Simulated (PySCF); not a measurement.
Here is a computed PBE0-D3(BJ)/def2-SVP geometry (Å):
```
atom  x, y, z in Å
N1     2.5039   -2.5878    0.2137
C2     1.6949   -1.7653    0.3049
C3     0.6675   -0.7296    0.4191
C4    -0.6403   -1.1433   -0.2865
Si5   -1.9038    0.2831   -0.1445
Si6   -0.2452    1.9161    0.1225
C7     1.1725    0.6211   -0.1118
F8     1.4071    0.4905   -1.4702
H9     0.4780   -0.5961    1.5015
H10   -0.4225   -1.3075   -1.3536
H11   -1.0244   -2.0904    0.1200
H12   -2.7699    0.1276    1.0638
H13   -2.7607    0.3960   -1.3602
H14   -0.1242    3.0016   -0.8900
H15   -0.1754    2.4844    1.5043
H16    2.1223    0.8963    0.3764
```

Charge 0, singlet.

Task: Which heavy atoms are bonded, and with what formal order?

Result: N1–C2 1.16 Å (triple); C2–C3 1.46 Å (single); C3–C4 1.54 Å (single); C4–Si5 1.91 Å (single); Si5–Si6 2.34 Å (single); Si6–C7 1.93 Å (single); C7–F8 1.38 Å (single); C3–C7 1.54 Å (single). Bonds to hydrogen (Å): C3–H9 1.11; C4–H10 1.10; C4–H11 1.10; Si5–H12 1.49; Si5–H13 1.49; Si6–H14 1.49; Si6–H15 1.50; C7–H16 1.10.

Task: Give the structure as a SMILES string.

Result: `N#C[C@@H]1C[SiH2][SiH2][C@@H]1F`, C4H8FNSi2. Among its features: nitrile, C–F bond, Si–H bond and C–Si bond.

Task: What is the point group of this geometry?

Result: C1 (no symmetry element, even within 0.4 Å).

Task: Which rings does it hold (smallest set)?

Result: C3–C4–Si5–Si6–C7 (5 members, 0.22 Å rms from planarity).

Task: Describe the place of each heavy atom.

Result: N1: nitrile nitrogen; C2: nitrile carbon; C3: sp3 carbon next to a nitrile; C4: sp3 carbon bound to silicon; Si5: SiH2 silicon; Si6: SiH2 silicon; C7: sp3 C–F carbon; F8: alkyl fluorine.

Task: What is the arrangement about Si6?

Result: It has 4 neighbours (Si5, C7, H14, H15) and has angles from 92.2° to 119.2°.

Task: What is the arrangement about C7?

Result: It has 4 neighbours (Si6, F8, C3, H16) and is distorted tetrahedral (angles from 107.8° to 114.2°).

The PBE0-D3(BJ)/def2-SVP geometry optimisation behind this (16 atoms in its input) took 1.7 min on one thread of Intel Xeon Platinum 8488C, with a peak memory of 0.77 GiB. The host was shared with other jobs, which can slow a run.
